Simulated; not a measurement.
The numbers below are computed, except where a source is named.
All-electron atom: Rn IV in [Xe] 4f14 5d10 6s1 6p3 5f1 (not the ground configuration). Code: a radial shooting solver on a logarithmic mesh with Libxc functionals. Model: Dirac Kohn-Sham, LDA (Slater exchange, Perdew-Wang correlation), spin-unpolarised, spherical densities, finite nucleus; open shells fill j = l - 1/2 first; Fermi nuclear charge, rms radius 5.6915 fm.

Normalised radial functions P(r) = r R(r) (large component), r in bohr:

r,6d3/2
0.001752,0.0000
0.002412,0.0001
0.003295,0.0002
0.004502,0.0004
0.0062,0.0009
0.00847,0.0020
0.01157,0.0041
0.01581,0.0086
0.02177,0.0176
0.02974,0.0336
0.04063,0.0598
0.05551,0.0952
0.07644,0.1289
0.1044,0.1297
0.1427,0.0632
0.1949,-0.0696
0.2684,-0.1854
0.3667,-0.1460
0.501,0.0668
0.6899,0.2879
0.9425,0.2776
1.288,-0.0074
1.759,-0.3983
2.422,-0.6496
3.309,-0.5941
4.521,-0.3314
6.177,-0.1031
8.506,-0.0142
11.62,-0.0007

6d3/2 (empty): eigenvalue -19.402 eV, 3 radial nodes at r = 0.168, 0.461, 1.28 bohr, <r> = 3.01 bohr, 90 % of the charge inside 4.36 bohr.

Cost: the run behind this took 0.25 s (wall time) on one thread (processor not recorded).
